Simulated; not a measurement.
Reactions of F2H4N2Si, SMILES `N[Si](N)(F)F`.

Program: an electronic-structure code. Geometries: PBE0-D4/def2-TZVP. ΔE: electronic, gas phase. CBS: MP2 limit from def2 TZ/QZ plus the TZ coupled-cluster correction, frozen cores. This one scheme is used for every species. Double bonds are as drawn, so ΔE can hold a change between cis and trans. DFT in def2-TZVPP. For Br, Ge, Se outer-core shells are correlated without core-valence functions, which leaves a few kJ/mol of doubt a bond. Scalar relativity is left out up to krypton. Each species was taken in one conformer, which may not be the lowest.

```
                                                                             reaction  PBE0-D4 (kcal/mol)  r2SCAN-D4 (kcal/mol)  CCSD(T)/CBS(def2) (kcal/mol)
              `N[Si](N)(F)F` + `FC[SiH2][SiH2]F` → `N[Si](N)(F)CF` + `F[SiH2][SiH2]F`                 9.6                   9.8                           9.1
                    `N[Si](N)(F)F` + `CC/C=C(\F)Cl` → `CC[Si](N)(N)F` + `F/C=C(\F)Cl`                54.9                  56.5                          59.1
          `N[Si](N)(F)F` + `O[SiH2]N[SiH](O)F` → `N[Si](N)(O)F` + `O[SiH](F)N[SiH2]F`                 0.6                   0.6                           0.3
`N[Si](N)(F)F` + `[NH2][GeH2][Si](N)(O)O` → `[NH2][GeH2][Si](N)(F)F` + `N[Si](N)(O)O`                 2.5                   2.9                           2.6
                                      `N[Si](N)(F)F` + CH₃NH₂ → `CN[Si](N)(F)F` + NH₃                -0.6                  -0.4                          -0.7
                  `N[Si](N)(F)F` + `N[SiH2]C[SeH]` → `N[SiH2][Si](N)(F)F` + `NC[SeH]`                40.5                  43.3                          44.6
          `N[Si](N)(F)F` + `CN[SiH]([SiH3])Cl` → `CN[Si](N)(F)F` + `N[SiH]([SiH3])Cl`                 0.7                   0.7                           0.8
                                        `N[Si](N)(F)F` + `CC` → `CC[Si](N)(N)F` + H–F                38.1                  41.2                          39.3
                            `N[Si](N)(F)F` + `C=NC(C)O` → `C=N[Si](N)(N)F` + `CC(O)F`                26.5                  26.9                          29.0
          `N[Si](N)(F)F` + `N[SiH2][SiH](F)Br` → `N[SiH2][Si](N)(F)F` + `N[SiH](F)Br`                 3.8                   3.9                           3.9
```

Largest T1 diagnostic: 0.012, for `FC[SiH2][SiH2]F`.

Wall times of runs on species here (2 to 15 atoms): PBE0-D4/def2-TZVPP single point (28 runs), 0.15 to 14 s each on 2 to 4 threads, plus one NVIDIA H100 GPU for 6 of the runs; r2SCAN-D4/def2-TZVPP single point (28 runs), 0.5 to 17 s each on 2 to 4 threads, plus one NVIDIA H100 GPU for 6 of the runs; CCSD(T)/def2-TZVPP single point (28 runs), 0.25 s to 8.4 min each on 2 to 4 threads, plus one NVIDIA H100 GPU for 8 of the runs; PBE0-D4/def2-TZVP vibrational analysis (15 runs), 1.2 s to 6.6 min each on 2 to 4 threads. They ran on various AMD EPYC, Arm Neoverse and Intel Xeon processors (where recorded). Some hosts and some GPUs were shared, and the program was a development build.
